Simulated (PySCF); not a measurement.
Positional isomers: azulene fluoro+boryl. All species are isolated molecules in the gas phase. One relaxed conformer stands for each flexible species; it need not be the lowest. Strings in code marks are SMILES.

Computed with PySCF 2.14.0 with PBE-D3(BJ)/def2-TZVP // B3LYP-D3(BJ)/def2-SVP. All candidates: neutral, multiplicity 1. Delta-SCF ions had no search for a lower state. Excitations are Tamm–Dancoff values on a coarser integration grid. The basis has no diffuse functions, so Rydberg states are missing or too high.

The T1 excitation (TDA) is 1.91 eV. The vertical ionisation energy (Delta-SCF) is 7.80 eV and the LUMO is -3.33 eV.

Name which member has these values.
A. `Bc1cc2cccc-2ccc1F`
B. `Bc1ccc2cc(F)cc-2cc1`
C. `Bc1cc2ccc(F)ccc-2c1`
D. `Bc1cc(F)ccc2cccc1-2`

A, `Bc1cc2cccc-2ccc1F`. The others give `Bc1ccc2cc(F)cc-2cc1`: 1.60 eV, 7.79 eV, -3.68 eV; `Bc1cc(F)ccc2cccc1-2`: 1.39 eV, 7.63 eV, -3.73 eV; `Bc1cc2ccc(F)ccc-2c1`: 1.63 eV, 7.68 eV, -3.58 eV
